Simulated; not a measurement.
Results of a calculation; reference values are marked as such.
All-electron atom: the copper ion Cu2+ in [Ne] 3s2 3p5 3d9 4d1 (not the ground configuration). Level of theory: scalar-relativistic Kohn-Sham, exchange-only LDA, spin-polarised, spherical densities, point nucleus; open shells are filled with parallel spins first (a radial shooting solver on a logarithmic mesh with Libxc functionals).

Local quantities along the radius. ELF = 1/(1 + alpha^2) is the electron localisation function; alpha = (tau - tau_W)/tau_unif compares the Pauli kinetic energy density with that of the uniform gas (summed over spins); -r V(r) is the screened charge that the Kohn-Sham potential of spin up presents (atomic units). tau is taken from the large components.

r (bohr)	ELF	alpha	-r V(r)
0.003535	1.000	0.01814	28.61
0.004715	1.000	0.01958	28.48
0.006239	1.000	0.02186	28.30
0.008321	0.999	0.02564	28.07
0.01101	0.999	0.03170	27.77
0.01468	0.998	0.04253	27.37
0.01943	0.996	0.06229	26.87
0.02591	0.989	0.1045	26.21
0.03456	0.960	0.2043	25.39
0.04573	0.831	0.4514	24.40
0.06099	0.483	1.035	23.18
0.0807	0.283	1.591	21.77
0.1076	0.426	1.161	20.09
0.1436	0.720	0.6230	18.19
0.1899	0.808	0.4880	16.16
0.2533	0.611	0.7984	13.96
0.3352	0.232	1.822	11.77
0.4471	0.376	1.288	9.525
0.5963	0.706	0.6460	7.382
0.789	0.734	0.6014	5.617
1.052	0.557	0.8923	4.338
1.392	0.242	1.768	3.560
1.857	0.045	4.617	3.064
2.457	0.017	7.667	2.810
3.277	0.061	3.927	2.706
4.371	0.077	3.471	2.600
5.783	0.033	5.436	2.443
7.714	0.004	16.33	2.250
10.21	0.000	102.9	2.099

On this mesh the ELF has minima near r = 0.081, 0.39, 2.5 bohr, which separate the shells, and maxima near 0.19 (0.81), 0.68 (0.75).

Timing: the run behind this took 0.15 s of wall time on one thread of Arm Neoverse V2. The host was shared with other jobs.
